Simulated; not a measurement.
All-electron atom: the fermium ion Fm95+ in [He] 2s2 2p1.

Calculated with a radial shooting solver on a logarithmic mesh with Libxc functionals: non-relativistic Kohn-Sham, PBE, spin-polarised, spherical densities, point nucleus; open shells are filled with parallel spins first (spin-orbit coupling, left out, can overturn this in heavy ions); relativity is left out, which matters for an element this heavy.

Energy parts (eV):
part                      energy
total                 -367827.12
kinetic                367823.06
electron-nucleus      -741932.71
Hartree                  8834.03
exchange-correlation    -2551.50

Orbitals (lengths in bohr, moments of r in powers of bohr; r(90%) holds 90 % of the orbital's charge):
orbital	occ.	eigenvalue (eV)	r(90%)	<r>	<r^2>	<1/r>
1s up	1	-132014.3	0.0268	0.01508	0.0003035	99.59
1s down	1	-131985.5	0.0268	0.01508	0.0003033	99.61
2s up	1	-32006.41	0.0930	0.06107	0.004354	24.51
2s down	1	-31956.89	0.0931	0.06112	0.004360	24.48
2p up	1	-31742.83	0.0820	0.05119	0.003149	24.46
2p down	0	-31681.46	0.0820	0.05124	0.003155	24.44

The highest occupied level is 2p up at -31743 eV. Summed over all electrons, <r^2> = 0.01247 bohr^2, which gives a Langevin (diamagnetic) susceptibility term of -0.00988 x 10^-6 cm^3/mol.

The calculation behind this took 0.04 s of wall time on one thread (processor not recorded).
